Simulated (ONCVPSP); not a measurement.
Configuration tests for thorium (Th) (ONCV)

- Element: thorium (Th)
- Generator: ONCVPSP 4.0.1
- Type: optimised norm-conserving Vanderbilt (ONCV)
- Functional: BLYP
- Relativity: fully relativistic
- Frozen core: [Xe] 4f14 5d10
- Valence charge: 12
- Reference configuration: 6s2 6p6 6d2 7s1 (charge +1)
- Partial waves: 6s+7s: rc 2.35 bohr, ncon 4, nbas 8, qcut 4.9 1/bohr, 2 projectors; 6p: rc 2.40 bohr, ncon 5, nbas 8, qcut 4.5 1/bohr, 1 projector; 6d: rc 2.90 bohr, ncon 4, nbas 7, qcut 3 1/bohr, 2 projectors, debl 2.1 Ha; f scattering state at 0.33 Ha: rc 2.30 bohr, ncon 3, nbas 6, qcut 5.5 1/bohr, 3 projectors, debl 1.1 Ha
- Local potential: polynomial inside 2.05 bohr (lpopt 5, dvloc0 3 Ha)
- Core correction: none

Open shells are filled in proportion to 2j + 1.

In the f channel the program set the typed energies aside and used -0.336, 0.764, 1.864 Ha (j = l + 1/2; the other j can differ).

Energies are relative to the spin-unpolarised reference configuration 6s2 6p6 6d2 7s1; without spin polarisation the order of configurations can differ from experiment.

```csv
valence configuration,charge,ΔE all-electron (eV),error AE − PS (meV)
6s2 6p6 6d2 7s0,+2,12.181,+0.5
6s2 6p6 6d1 7s0,+3,30.859,+6.1
```

Question: What are ΔE and the potential's error for 6s2 6p6 6d2 7s2?

Answer: ΔE = -6.766 eV all-electron; the error (AE − PS) is 0.0 meV.

Question: What are ΔE and the potential's error for 6s2 6p6 6d2 7s1.5?

Answer: ΔE = -4.025 eV all-electron; the error (AE − PS) is 0.0 meV.

Levels in the configuration 6s2 6p6 6d2 7s0:

```csv
level,all-electron (eV),pseudo (eV)
6s j=1/2,-58.384,-58.399
6p j=3/2,-33.880,-33.886
6p j=1/2,-41.825,-41.837
6d j=5/2,-14.499,-14.497
6d j=3/2,-15.159,-15.157
```

Time and hardware: the ONCVPSP run behind this took 9.3 s on one thread (processor not recorded).
